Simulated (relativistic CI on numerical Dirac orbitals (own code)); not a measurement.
Calculated at this level of theory: Dirac-Coulomb-Breit CI, KLI orbitals optimised for each configuration, a model potential for QED, unscaled Slater integrals (own radial code, finite nucleus).

The strongest absorption lines from the ground level of an ion, among the configurations computed and to levels below about 586 eV (vacuum wavelength in nm, gf): 2.3329 (0.59), 2.3336 (4.6), 2.3517 (8), 2.3569 (2.5), 2.3709 (0.83), 2.3928 (8.1), 2.9115 (0.75), 3.1075 (0.8).

(1) Which ion is it?
A. Cn LXXI
B. Bh LXVI
C. Bh LXVIII
D. Ts LXXVI

Results:

(1) B. Bh LXVI has 42 electrons and the ground level 4s²4p⁶4d⁶ ³F4; the strongest line goes to 4s²4p⁶4d⁵4f ³G°5. The pattern of lines fixes the number of electrons, and along that sequence the line energies rise steadily with the charge (about as its square where n changes within one kind of shell, about linearly where n is kept but much faster in heavy ions where fine structure, which grows about as Z⁴, sets the gap, and irregularly where shells cross), which fixes Z. Configurations outside the model, such as inner-shell arrays, can give stronger lines. At this charge energies of transitions that change n are usually good to better than 1 %, and those within a shell (Δn = 0) to a few per cent.

LS names give the leading component of a level, which can be under half, so a name can repeat, a term be missing and a line seem to break the LS rules.

Timing: the run behind this took 2.6 s of wall time on one thread (processor not recorded).
